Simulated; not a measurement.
Total energies of RuCp(CO)2(PH2) (C₇H₇O₂PRu) from the program at PBE0-D4/def2-TZVP, gas phase (1 Eh = 27.2114 eV = 2625.5 kJ/mol). The reference geometry is relaxed at PBE-D4/def2-SVP.

| state | geometry | energy (Eh) |
| --- | --- | --- |
| charge 0 singlet | reference | -857.34393 |
| charge 1 doublet | reference | -857.05125 |
| charge 0 triplet | relaxed at PBE-D4/def2-SVP | -857.26761 |
| free Ru atom (quintet) | – | -94.79423 |
| free C atom (triplet) | – | -37.80537 |
| free H atom (doublet) | – | -0.50104 |
| free O atom (triplet) | – | -75.01860 |
| free P atom (quartet) | – | -341.13505 |

In the def2 sets Ru takes a core potential; there is no spin–orbit coupling.

Problem. Work out the vertical ionisation energy to the doublet.

Solution. E(charge 1 doublet) − E(charge 0 singlet) = -857.05125 − (-857.34393) = 0.29268 Eh = 7.96 eV. For comparison, −ε of the highest occupied level is 6.34 eV at this level, 1.62 eV less.

Problem. Which of the charge 0 states is lowest, and how far above it are the others?

Solution. The singlet. triplet: -857.26761 − (-857.34393) = 0.07632 Eh = 200.4 kJ/mol.

Problem. What is the binding energy per atom against free atoms?

Solution. Atoms: 1 × (-94.79423) + 7 × (-37.80537) + 7 × (-0.50104) + 2 × (-75.01860) + 1 × (-341.13505) = -854.11135 Eh. Binding: -854.11135 − (-857.34393) = 3.23258 Eh = 87.96 eV, or 4.89 eV for each of 18 atoms (no zero-point energy, no counterpoise term).

Run times: 3 timed runs behind this (PBE0-D4/def2-TZVP single point; inputs of 18 atoms) needed 23 to 70 s of wall time each, on 4 threads of AMD EPYC 7R43. Launch command: `dft run in.yaml --threads 4 --pin off --events-out ev --progress --plain --max-ram 6963MiB`. The hosts were shared, and the program was a development build.
